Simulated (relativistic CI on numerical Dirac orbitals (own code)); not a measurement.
Radial Dirac CI calculation of Lv³⁺.

Command:

```sh
python run_levels.py task.json out
```

Input:

```
atom Lv  Z=116  charge=3  electrons=113
nucleus A=293  rms_radius_fm=6.1226
hamiltonian dirac-coulomb  breit=on  qed=on  c_scale=1
orbitals kli  potential=per-configuration
slater_scale 1
correlation none
mixing on
grid step=0.0125 r_max=40.45
scf mixing=0.4 start=green max_iterations=150 tolerance=1e-06 node_fill=0.05
configurations
  [Rn] 5f14 6d10 7s2 7p
end
```

Output:

```
SCF 1: [Rn] 5f14 6d10 7s2 7p
 iter      energy (Ha)   residual   last orbital (Ha)
    1    -52113.243315   3.86e+00     -1.90284
    2    -52193.122277   1.79e+00     -1.28345
    3    -52203.190928   5.82e-01     -1.11688
    4    -52204.427106   1.46e-01     -1.12203
    5    -52204.464452   3.77e-02     -1.10637
    6    -52204.466589   1.24e-02     -1.09836
    7    -52204.471867   8.67e-03     -1.10180
    8    -52204.470235   7.95e-04     -1.10052
    9    -52204.470113   5.17e-05     -1.10031
   10    -52204.470099   7.10e-06     -1.10030
   11    -52204.470100   6.27e-07     -1.10030
orbital energies (Ha): 6s -8.0354  6p1/2 -6.4134  6p3/2 -4.1281  6d3/2 -2.1978  6d5/2 -1.9906  7s -1.8555  7p1/2 -1.4322  7p3/2 -1.1003
configuration averages (Ha): Dirac-Coulomb, Breit, QED
  7p                          -52204.470100   92.087770   64.570337
levels: no., configuration, term, J, E (cm-1), weight
   1 7p                     2P*  1/2              0.0  1.00
   2 7p                     2P*  3/2          78487.2  1.00
lowest total energy -52048.050403 Ha
end: converged
```

Against the reference input this run has: end of the grid at 40.45 bohr, SCF tolerance 1e-06. The reference run ends at -52048.050403 Ha with Breit and QED terms. The change (end of the grid at 40.45 bohr, SCF tolerance 1e-06) leaves the energy and the levels as they were.

With so few configurations and no correlation, terms lie too far apart (by 10 to 50 % or more near neutrality), their order can be wrong, and levels of other configurations are missing.
